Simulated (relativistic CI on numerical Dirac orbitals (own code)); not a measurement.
Radial Dirac CI calculation of Re³⁹⁺.

Command:

```sh
python run_levels.py task.json out
```

Input:

```
atom Re  Z=75  charge=39  electrons=36
nucleus A=187  rms_radius_fm=5.3698
hamiltonian dirac-coulomb  breit=on  qed=on  c_scale=1
orbitals kli  potential=per-configuration
slater_scale 1
correlation none
mixing on
grid step=0.0125 r_max=3.7
scf mixing=0.4 start=green max_iterations=150 tolerance=1e-05 node_fill=0.05
configurations
  [Ar] 3d10 4s2 4p6
  [Ar] 3d10 4s2 4p5 4d
  [Ar] 3d10 4s2 4p4 4d2
  [Ar] 3d10 4s 4p6 4d
  [Ar] 3d10 4s2 4p5 4f
end
```

Output:

```
SCF 1: [Ar] 3d10 4s2 4p6
 iter      energy (Ha)   residual   last orbital (Ha)
    1    -15587.939126   7.05e+00   -104.74634
    2    -15721.038819   3.92e+00    -88.12958
    3    -15778.440477   2.08e-01    -70.64189
    4    -15778.614847   1.38e-01    -70.85672
    5    -15778.692519   1.80e-03    -70.28797
    6    -15778.692501   2.67e-04    -70.29545
    7    -15778.692480   1.90e-05    -70.29494
    8    -15778.692481   5.07e-07    -70.29488
SCF 2: [Ar] 3d10 4s2 4p5 4d
 iter      energy (Ha)   residual   last orbital (Ha)
    1    -15578.730317   7.05e+00    -99.84309
    2    -15713.024690   3.92e+00    -82.07199
    3    -15770.766846   2.12e-01    -63.87431
    4    -15770.953351   1.40e-01    -64.14941
    5    -15771.032906   1.91e-03    -63.55839
    6    -15771.032899   3.06e-04    -63.56642
    7    -15771.032880   1.90e-05    -63.56613
    8    -15771.032881   6.41e-07    -63.56606
SCF 3: [Ar] 3d10 4s2 4p4 4d2
 iter      energy (Ha)   residual   last orbital (Ha)
    1    -15569.375473   7.06e+00    -99.84309
    2    -15704.882865   3.93e+00    -82.01304
    3    -15762.985975   2.12e-01    -63.79244
    4    -15763.178418   1.39e-01    -64.08239
    5    -15763.255290   1.91e-03    -63.48537
    6    -15763.255287   3.57e-04    -63.49322
    7    -15763.255273   2.17e-05    -63.49323
    8    -15763.255274   8.88e-07    -63.49314
SCF 4: [Ar] 3d10 4s 4p6 4d
 iter      energy (Ha)   residual   last orbital (Ha)
    1    -15571.029168   7.06e+00    -99.84309
    2    -15706.089257   3.92e+00    -82.08398
    3    -15764.049573   2.12e-01    -63.92984
    4    -15764.238467   1.39e-01    -64.20168
    5    -15764.316200   2.37e-03    -63.60491
    6    -15764.316172   1.98e-04    -63.61586
    7    -15764.316167   2.50e-05    -63.61553
    8    -15764.316168   3.05e-06    -63.61546
SCF 5: [Ar] 3d10 4s2 4p5 4f
 iter      energy (Ha)   residual   last orbital (Ha)
    1    -15569.008041   7.06e+00    -94.58052
    2    -15704.967768   3.93e+00    -75.50209
    3    -15763.197226   2.18e-01    -56.76820
    4    -15763.412306   1.41e-01    -56.88897
    5    -15763.492877   4.30e-03    -56.25646
    6    -15763.492821   5.76e-04    -56.27600
    7    -15763.492810   3.31e-05    -56.27850
    8    -15763.492812   8.18e-07    -56.27833
orbital energies (Ha): 3s -168.9389  3p1/2 -160.3782  3p3/2 -148.5403  3d3/2 -134.4703  3d5/2 -131.8793  4s -77.6696  4p1/2 -73.9882  4p3/2 -70.2949
configuration averages (Ha): Dirac-Coulomb, Breit, QED
  4s2 4p6                     -15778.692481   17.700899   12.284592
  4s2 4p5 4d                  -15771.032881   17.657393   12.278306
  4s2 4p4 4d2                 -15763.255274   17.614318   12.272014
  4s 4p6 4d                   -15764.316168   17.669470   12.232524
  4s2 4p5 4f                  -15763.492812   17.631182   12.278139
levels: no., configuration, term, J, E (cm-1), weight
   1 4s2 4p6                1S   0                0.0  0.99
   2 4s2 4p5 4d             3P*  0          1275000.3  1.00
   3 4s2 4p5 4d             3P*  1          1313606.4  0.74
   4 4s2 4p5 4d             3F*  3          1340012.5  0.58
   5 4s2 4p5 4d             3D*  2          1350644.7  0.53
   6 4s2 4p5 4d             3F*  4          1477903.2  1.00
   7 4s2 4p5 4d             1D*  2          1496347.9  0.47
   8 4s2 4p5 4d             3D*  3          1542432.1  0.69
   9 4s2 4p5 4d             3D*  1          1675740.2  0.42
  10 4s2 4p5 4d             3F*  2          2121500.6  0.72
  11 4s2 4p5 4d             3P*  2          2292934.3  0.42
  12 4s2 4p5 4d             1P*  1          2306175.5  0.59
  13 4s2 4p5 4d             3F*  3          2315380.5  0.41
  14 4s2 4p4 4d2            5D   0          2536358.9  0.47
lowest total energy -15748.930655 Ha
end: converged
```

Against the reference input this run has: SCF tolerance 1e-05. The reference run ends at -15748.930655 Ha with Breit and QED terms. The change (SCF tolerance 1e-05) leaves the energy and the levels as they were.
